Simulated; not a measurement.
N3+, configuration [He] 2s2. Method: Dirac Kohn-Sham, Wu-Cohen GGA, spin-unpolarised, spherical densities, finite nucleus; Fermi nuclear charge, rms radius 2.5582 fm; computed with a radial shooting solver on a logarithmic mesh with Libxc functionals.

Unscreened Slater integrals over Kohn-Sham orbitals (eV). Large and small components are both included. Empty in this configuration: 2p1/2.

F0(2s1/2,2s1/2): 22.249
F0(2s1/2,1s1/2): 31.162
G0(2s1/2,1s1/2): 2.6462
F0(2s1/2,2p1/2): 22.928
G1(2s1/2,2p1/2): 13.876
F0(1s1/2,1s1/2): 111.94
F0(1s1/2,2p1/2): 33.069
G1(1s1/2,2p1/2): 4.4454
F0(2p1/2,2p1/2): 23.955

Cost: the run behind this took 0.04 s of wall time on one thread (processor not recorded).
